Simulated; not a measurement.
Program: an electronic-structure code.

input.yaml

```yaml
crystal:
  periodic: [false, false, false]
  atoms:
    - { symbol: O, position_ang: [-1.187652, 0.848349, 1.043765] }
    - { symbol: C, position_ang: [0.227847, 0.85167, 1.229932] }
    - { symbol: Si, position_ang: [0.897849, -0.797239, 0.533381] }
    - { symbol: Si, position_ang: [-0.13858, -1.086724, -1.562268] }
    - { symbol: S, position_ang: [-0.592686, 0.886247, -2.337913] }
    - { symbol: H, position_ang: [-1.559576, 1.64185, 1.451732] }
    - { symbol: H, position_ang: [0.712907, 1.684666, 0.68279] }
    - { symbol: H, position_ang: [0.503454, 0.954618, 2.297585] }
    - { symbol: H, position_ang: [0.590038, -1.91864, 1.471712] }
    - { symbol: H, position_ang: [2.382296, -0.682073, 0.400631] }
    - { symbol: H, position_ang: [-1.361005, -1.936717, -1.444945] }
    - { symbol: H, position_ang: [0.769222, -1.717056, -2.563711] }
    - { symbol: H, position_ang: [-1.223714, 1.236148, -1.187893] }
basis:
  gaussian: { orbitals: def2-SVP }
hamiltonian:
  xc: b3lyp
  dispersion: d4
neb:
  order_check: false
  images: 7
  f_tol: 0.05
  max_iterations: 8
  spring: { min: 2.0, max: 10.0 }
  final_atoms:
    - { symbol: O, position_ang: [-1.19904296, 0.7147883, 1.66622715] }
    - { symbol: C, position_ang: [0.18568567, 0.86953594, 1.38003494] }
    - { symbol: Si, position_ang: [0.93286711, -0.68363236, 0.54920587] }
    - { symbol: Si, position_ang: [-0.24615441, -1.00860302, -1.45961091] }
    - { symbol: S, position_ang: [-0.20815792, 0.85792471, -2.5806077] }
    - { symbol: H, position_ang: [-1.68097449, 0.57488525, 0.8406897] }
    - { symbol: H, position_ang: [0.39508662, 1.76607274, 0.76016853] }
    - { symbol: H, position_ang: [0.69003793, 1.04522424, 2.34456011] }
    - { symbol: H, position_ang: [0.78983759, -1.86702712, 1.44755429] }
    - { symbol: H, position_ang: [2.37764179, -0.46877257, 0.23252903] }
    - { symbol: H, position_ang: [-1.65449313, -1.4447489, -1.20274797] }
    - { symbol: H, position_ang: [0.39601434, -2.00024914, -2.36596172] }
  initial_path: idpp
```

Launched with:

```bash
$ dft run input.yaml --threads 2 --pin off --max-ram 3072MiB --backend cpu --events-out ev --progress --plain --runs-dir out
```

Task: What happens when this is run?

Result: The input was rejected before any iteration.

```
Error: invalid value for `neb.final_atoms`: lists 12 atoms but crystal.atoms has 13 — the final endpoint must contain the same atoms in the same order
```

Timing: the B3LYP-D4/def2-SVP path search behind this (13 atoms in its input) lasted 0.02 s of wall time on 2 threads of Intel Xeon 6975P-C (Granite Rapids), with a peak memory of 0.05 GiB. The host was shared, and the program was a development build.
